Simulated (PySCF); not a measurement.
# Substituent chemical shifts

Parent skeleton `[CH:1]#[C:2][SiH:3]([F:4])[C:5]#[C:6][CH3:7]`; one hydrogen on atom 3 is replaced by X. Hydrogens on one atom are averaged.

- geometry: GFN2-xTB
- PBE0/pcSseg-1 with gauge-including orbitals
- program: PySCF
- one conformer, relativity neglected, equivalent nuclei averaged, isolated molecule

Shifts are taken against calculated references (same method and geometry level): $^{13}$C and $^{29}$Si and $^{1}$H vs TMS; $^{19}$F vs CFCl3.

Q: Order these by the shift of C2, most shielded first.
A. X = F
B. X = NH2
C. X = ethynyl

A: A (84.6 ppm), C (87.2 ppm), B (88.8 ppm).

Q: Order these by the shift of F4, most shielded first.
A. X = NH2
B. X = iPr
C. X = allyl
D. X = F
E. X = propynyl
F. X = OSiH3

A: B (-176.4 ppm), C (-167.7 ppm), A (-162.4 ppm), E (-156.3 ppm), D (-139.4 ppm), F (-135.6 ppm).

Unscaled 19F shifts against computed CFCl3 carry errors that often reach 10 to 50 ppm.

Time and hardware: 9 timed runs behind this (PBE0/pcSseg-1 NMR shielding; inputs of 12 to 21 atoms) took 40 to 92 s of wall time each (median 57 s), on one thread of various Arm Neoverse processors. The hosts were shared with other jobs, which can slow a run.
